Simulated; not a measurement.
Molecule: C₂HO₂, charge 1, multiplicity 1. It need not be the lowest isomer of its formula. 
Structure (B3LYP-D3(BJ)/def2-TZVP minimum search):
```xyz
5

O     -1.7066     0.0056    -0.0485
C     -0.6254    -0.5096     0.2480
C      0.7317     0.1845    -0.0763
O      1.8519     0.1288    -0.0174
H     -1.7995     0.8759    -0.5030
```
Charge +1, spin multiplicity 1.

Basis-set convergence of Hartree-Fock and CCSD correlation energies (hartree) with the program. Cores are frozen in the correlated levels unless marked. No spin-orbit coupling. No relativistic terms.

The Hartree-Fock reference is unstable (checked in the largest basis), which strains HF and MP2. 

```
basis    functions       E(HF)  E(corr, CCSD)
-------  ---------  ----------  -------------
cc-pVDZ          -  -225.64184       -0.61233
cc-pVTZ        134           ?              ?
```

**Question.** Complete the blanks.

**Answer.** 
- cc-pVTZ, E(HF): -225.70577
- cc-pVTZ, E(corr, CCSD): -0.73916
